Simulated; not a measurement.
Problem. Name a neutral molecule of Al, C, F, Ga, Si and H with zero-point energy (PBE0-D4/def2-TZVP) between 189 and 205 kJ/mol and LUMO energy (B3LYP/def2-TZVPP) between -2.25 and -1.95 eV (PBE0-D4/def2-TZVP geometry).

Solution. `C[Si]1([SiH2]F)[AlH][GaH]1` (190.6 kJ/mol, -2.22 eV). Other molecules can fit too; these were computed, each in one conformer that needn't be the lowest.

B3LYP here is the variant with VWN-RPA as its local correlation; programs differ in this.

Wall-clock time of a run on this molecule: PBE0-D4/def2-TZVP vibrational analysis, 1.7 min. It ran on one NVIDIA H100 GPU, with 2 threads of AMD EPYC 7R13. Shared host and GPU; development build.
